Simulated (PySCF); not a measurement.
Input and output

[RaCl3]− (singlet). PySCF 2.14.0, RKS CAM-B3LYP, Ra CRENBL with ECP78, Cl def2-SVP; non-relativistic Hamiltonian with scalar-relativistic core potentials where named; density fitting; no spin-orbit coupling. Purpose: singlet excitations, Tamm-Dancoff CAM-B3LYP.

```python
mol = gto.M(atom='''
Ra     0.00000    -0.00000     0.00000
Cl     2.93264     0.00000    -0.00000
Cl    -1.46632     2.53973     0.00000
Cl    -1.46631    -2.53974     0.00000''',
    basis={'Ra': 'CRENBL', 'Cl': 'def2-SVP'},
    ecp={'Ra': 'CRENBL'},
    charge=-1, spin=0)
mf = dft.RKS(mol, xc='CAMB3LYP')
mf.grids.atom_grid = (50, 194)
mf = mf.density_fit()  # fitting sets: Ra AutoAux, Cl def2-universal-JKFIT
mf.conv_tol = 1e-08; mf.max_cycle = 55
mf.kernel(dm0)  # dm0: converged density of the relaxed state
td = mf.TDA(); td.nstates = 8; td.kernel()
```

Run from Python with OMP_NUM_THREADS=2; the lines above give its settings. Where DIIS fails, smearing, a level shift and second-order steps follow.
It took 24 s on 2 threads of Arm Neoverse V1, with other jobs on the host, from an already converged density.

(1) Where do the frontier levels lie, over both spins?

(2) What are the Mulliken charges and spins?

(3) Which singlet excitations follow (Tamm-Dancoff, 8 states)?

The geometry was relaxed with PBE (Ra CRENBL with ECP78, Cl def2-SVP).

Results:

(1) HOMO -4.78 eV, LUMO 2.54 eV. 

(2) 
```json
{"atom": "Ra1", "charge (e)": "0.737", "spin (e)": "0.000"}
{"atom": "Cl2", "charge (e)": "-0.579", "spin (e)": "0.000"}
{"atom": "Cl3", "charge (e)": "-0.579", "spin (e)": "0.000"}
{"atom": "Cl4", "charge (e)": "-0.579", "spin (e)": "0.000"}
```

(3) 
```json
{"state": "1", "eV": "4.82", "oscillator strength": "0.0000"}
{"state": "2", "eV": "4.84", "oscillator strength": "0.0000"}
{"state": "3", "eV": "4.85", "oscillator strength": "0.0000"}
{"state": "4", "eV": "4.98", "oscillator strength": "0.2005"}
{"state": "5", "eV": "5.03", "oscillator strength": "0.0000"}
{"state": "6", "eV": "5.03", "oscillator strength": "0.0000"}
{"state": "7", "eV": "5.21", "oscillator strength": "0.0834"}
{"state": "8", "eV": "5.21", "oscillator strength": "0.0833"}
```
For an anion in a basis without diffuse functions, states above the detachment energy aren't bound: they are resonances at best, or continuum confined by the basis.
